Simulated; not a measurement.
Results of a calculation; reference values are marked as such.
Th LX, configuration [Ar] 3d10 4s2 4p1. Level of theory: Dirac Kohn-Sham, relativistic LDA (MacDonald-Vosko exchange, VWN5 correlation), spin-unpolarised, spherical densities, finite nucleus; open shells fill j = l - 1/2 first; Fermi nuclear charge, rms radius 5.7848 fm (a radial shooting solver on a logarithmic mesh with Libxc functionals).

Unscreened Slater integrals over Kohn-Sham orbitals (eV). Large and small components are both included. Empty in this configuration: 4p3/2.

integral          value
F0(4p1/2,4p1/2)  84.059
F0(4p1/2,4s1/2)  83.122
G1(4p1/2,4s1/2)  54.621
F0(4p1/2,3d5/2)  104.69
G3(4p1/2,3d5/2)  10.704
F0(4p1/2,3d3/2)  105.51
G1(4p1/2,3d3/2)  10.507
F0(4p1/2,4p3/2)  80.645
G2(4p1/2,4p3/2)  39.404
F0(4s1/2,4s1/2)  82.308
F0(4s1/2,3d5/2)  102.54
G2(4s1/2,3d5/2)  10.135
F0(4s1/2,3d3/2)  103.27
G2(4s1/2,3d3/2)  9.9459
F0(4s1/2,4p3/2)  79.890
G1(4s1/2,4p3/2)  52.518
F0(3d5/2,3d5/2)  175.69
F2(3d5/2,3d5/2)  90.456
F4(3d5/2,3d5/2)  58.422
F0(3d5/2,3d3/2)  178.77
F2(3d5/2,3d3/2)  91.377
G2(3d5/2,3d3/2)  88.758
G4(3d5/2,3d3/2)  57.286
F0(3d5/2,4p3/2)  98.418
F2(3d5/2,4p3/2)  29.153
G1(3d5/2,4p3/2)  9.3051
G3(3d5/2,4p3/2)  9.5216
F0(3d3/2,3d3/2)  182.10
F2(3d3/2,3d3/2)  92.580
F0(3d3/2,4p3/2)  99.135
F2(3d3/2,4p3/2)  28.518
G1(3d3/2,4p3/2)  9.2804
G3(3d3/2,4p3/2)  9.3029
F0(4p3/2,4p3/2)  77.787
F2(4p3/2,4p3/2)  39.944

The run behind this needed 0.09 s (wall time) on one thread (processor not recorded).
